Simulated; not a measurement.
Coulomb parameter of the 5f shell of the curium ion Cm2+ in the model configuration [Rn] 5f7 7p1, as a second difference U = [E(n + 1) + E(n - 1) - 2 E(n)] / (1)^2 with all orbitals relaxed. "Bare": the charge of the atom changes with n. "Screened": the 7p shell takes up the change at fixed total charge, which measures U(5f,5f) + U(7p,7p) - 2 U(5f,7p). Calculated with a radial shooting solver on a logarithmic mesh with Libxc functionals: scalar-relativistic Kohn-Sham, PBE, spin-unpolarised, spherical densities, point nucleus.

case         configuration  E - E(n) (eV)
start         [Rn] 5f7 7p1          0.000
bare +1       [Rn] 5f8 7p1        -17.253
bare -1       [Rn] 5f6 7p1         30.931
screened +1       [Rn] 5f8         -9.326
screened -1   [Rn] 5f6 7p2         14.658

U(bare) = 13.678 eV, U(screened by 7p) = 5.332 eV, against the Slater integral F0(5f,5f) = 20.604 eV with frozen orbitals.

Cost: 5 timed runs behind this took 0.21 to 0.22 s of wall time each (median 0.21 s), on one thread (processor not recorded).
